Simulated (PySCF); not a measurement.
Ge(NCO)H3, CH3GeNO.
InChI=1S/CH3GeNO/c2-3-1-4/h2H3

The closed-shell ground state was solved at several levels (PySCF, density fitting, gas phase). Isolated species at its PBE0-D3(BJ)/def2-SVP geometry, gas phase. The calculation is non-relativistic and has no spin–orbit coupling, an omission that weighs most on germanium.

```json
{"level": "PBE/pcSseg-1 (pcSseg-2 on Ge)", "basis functions": "129", "total energy (Eh)": "-2246.4389", "HOMO (eV)": "-6.99", "LUMO (eV)": "-0.75", "gap (eV)": "6.24", "dipole (D)": "3.05"}
{"level": "CAM-B3LYP/def2-SVPD", "basis functions": "125", "total energy (Eh)": "-2246.5794", "HOMO (eV)": "-9.81", "LUMO (eV)": "0.60", "gap (eV)": "10.41", "dipole (D)": "3.32"}
{"level": "PBE0/pcSseg-1 (pcSseg-2 on Ge)", "basis functions": "129", "total energy (Eh)": "-2246.4788", "HOMO (eV)": "-8.39", "LUMO (eV)": "0.05", "gap (eV)": "8.44", "dipole (D)": "3.22"}
{"level": "PBE/pcJ-1 (pcSseg-1 on Ge)", "basis functions": "152", "total energy (Eh)": "-2246.1989", "HOMO (eV)": "-7.00", "LUMO (eV)": "-0.51", "gap (eV)": "6.49", "dipole (D)": "3.07"}
```

Estimate the row for B3LYP/pcSseg-1 (pcSseg-2 on Ge), a basis of 129 functions; the other rows only guide the guess.

Total energy -2246.9883 Eh, HOMO -8.13 eV, LUMO -0.20 eV, gap 7.93 eV, dipole 3.20 D.

Over all these levels, which gives the widest orbital gap and which the narrowest?

CAM-B3LYP/def2-SVPD (range-separated hybrid) has the widest, 10.41 eV, and PBE/pcSseg-1 (pcSseg-2 on Ge) (GGA) the narrowest, 6.24 eV. Functional and basis both differ between the two, so the spread mixes both effects.

In the pcSseg-1 (pcSseg-2 on Ge) basis, how does the gap go with the fixed share of exact exchange?

PBE (0 %) 6.24 eV; B3LYP (20 %) 7.93 eV; PBE0 (25 %) 8.44 eV. Each rise in the share widens the gap here.

How far do the dipole and the HOMO energy spread over the levels?

The dipole runs from 3.05 to 3.32 D (mean 3.17 D) and the HOMO from -9.81 to -6.99 eV.

Wall times with 7 atoms in the input: B3LYP/pcSseg-1 Ge:pcSseg-2 NMR shielding, 5.9 s; PBE0/pcSseg-1 Ge:pcSseg-2 NMR shielding, 8.5 s; TDDFT CAM-B3LYP/def2-SVPD, 9 s; PBE/pcSseg-1 Ge:pcSseg-2 NMR shielding, 9.8 s; PBE/pcJ-1 Ge:pcSseg-1 indirect spin-spin coupling, 12 s. They ran on one thread (processor not recorded). This isn't a like-for-like benchmark.
